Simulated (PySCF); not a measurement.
Highest occupied level (eV) of eight boron compounds: PBE beside ωB97X, computed with PySCF for isolated molecules in the bases named; differences from unrounded values. The eight are the first of their class met in an unordered collection, after screening for sound electronic states; none was chosen by its value. Each molecule has one DFT geometry for both levels.

```json
[
 {"molecule": "C₂H₆BNO₂, SMILES NB(O)OC=C", "basis": "def2-TZVP", "ωB97X": "-9.21", "PBE": "-5.65", "difference": "3.56"},
 {"molecule": "C₂H₇BFNO, SMILES N(CC)B(F)O", "basis": "def2-TZVP", "ωB97X": "-9.67", "PBE": "-5.84", "difference": "3.83"},
 {"molecule": "2-methyl-1,3,2-diazaborolidine (C3H9BN2), SMILES N1CCNB1C", "basis": "def2-TZVP", "ωB97X": "-8.42", "PBE": "-4.71", "difference": "3.71"},
 {"molecule": "C4H5BO2, SMILES C#CB(O)C(C)=O", "basis": "def2-TZVP", "ωB97X": "-9.31", "PBE": "-5.39", "difference": "3.92"},
 {"molecule": "C4H7BFN, SMILES C(C1=NCB1F)C", "basis": "def2-TZVP", "ωB97X": "-9.80", "PBE": "-6.05", "difference": "3.74"},
 {"molecule": "C2H6BNO, SMILES NB1CCO1", "basis": "def2-TZVP", "ωB97X": "-9.96", "PBE": "-6.06", "difference": "3.90"},
 {"molecule": "C3H5BFNO, SMILES CB(F)/C=N/C=O", "basis": "def2-TZVP", "ωB97X": "-10.05", "PBE": "-6.08", "difference": "3.97"},
 {"molecule": "C₃H₇BO₃, SMILES O(C)B1COCO1", "basis": "def2-TZVP", "ωB97X": "-9.94", "PBE": "-5.90", "difference": "4.04"}
]
```

PBE lies below ωB97X in 0 and above it in 8 of the eight; the mean signed difference is 3.83 and the largest 4.04 eV.
